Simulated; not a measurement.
Reactions of `C[SiH2]C1=C[SiH2]1`.

Isolated molecules relaxed with PBE0-D4/def2-TZVP; ΔE leaves out vibrations. CBS: MP2 limit from def2 TZ/QZ plus the TZ coupled-cluster correction, frozen cores. This one scheme is used for every species, atoms too. Functionals use def2-TZVPP. B3LYP here is the variant with VWN-RPA as its local correlation; programs differ in this. Open shells (•) are unrestricted, without spin–orbit coupling. Spin–orbit coupling would lower the free atoms: a little for C, Si. Each species was taken in one conformer, which may not be the lowest.

| reaction | r2SCAN-D4 (eV) | B3LYP-D4 (eV) | HF/CBS(def2) (eV) |
| --- | --- | --- | --- |
| `C[SiH2]C1=C[SiH2]1` → `C#C[SiH2]C[SiH3]` | 0.00 | -0.15 | -0.38 |
| `C[SiH2]C1=C[SiH2]1` → `[SiH3]C1=C[SiH2]1` + `[CH2]` (triplet) | 4.76 | 4.88 | 3.39 |
| `C[SiH2]C1=C[SiH2]1` + H–F → `FC1=C[SiH2]1` + `C[SiH3]` | 0.94 | 0.96 | 0.87 |
| `C[SiH2]C1=C[SiH2]1` → `C#C[SiH2][SiH2]C` | 0.00 | -0.14 | -0.25 |
| `C[SiH2]C1=C[SiH2]1` → `CC1=C[SiH2]1` + `[SiH2]` | 3.11 | 2.84 | 2.67 |
| `C[SiH2]C1=C[SiH2]1` → 3 C• + 8 H• + 2 Si• | 49.41 | 49.22 | 37.04 |
| `C[SiH2]C1=C[SiH2]1` → `C=C=C[SiH2][SiH3]` | 0.29 | 0.16 | 0.20 |
| `C[SiH2]C1=C[SiH2]1` + H–F → `F[SiH2]C1=C[SiH2]1` + CH₄ | -1.47 | -1.48 | -1.71 |
| `C[SiH2]C1=C[SiH2]1` → `C=C1C[SiH]1[SiH3]` | 0.56 | 0.56 | 0.81 |
| `C[SiH2]C1=C[SiH2]1` + `OB(O)O` → `C[SiH2]OB(O)O` + `C1=C[SiH2]1` | -0.76 | -0.77 | -0.97 |

Give the CCSD(T)/CBS values in the same order. (Estimate.)

Computed: -0.20, 4.97, 1.15, -0.13, 2.93, 49.22, 0.37, -1.41, 0.65, -0.77 eV.

Largest T1 diagnostic: 0.014, for `[SiH2]`.

Wall-clock times of runs on species here (2 to 13 atoms): PBE0-D4/def2-TZVPP single point (17 runs), 0.15 to 5.5 s each on 2 to 4 threads, plus one NVIDIA H100 GPU for one of the runs; PBE0-D4/def2-TZVP vibrational analysis (10 runs), 0.9 s to 2.5 min each on 2 to 4 threads. They ran on various AMD EPYC, Arm Neoverse and Intel Xeon processors (where recorded). Some hosts and some GPUs were shared, and the program was a development build.
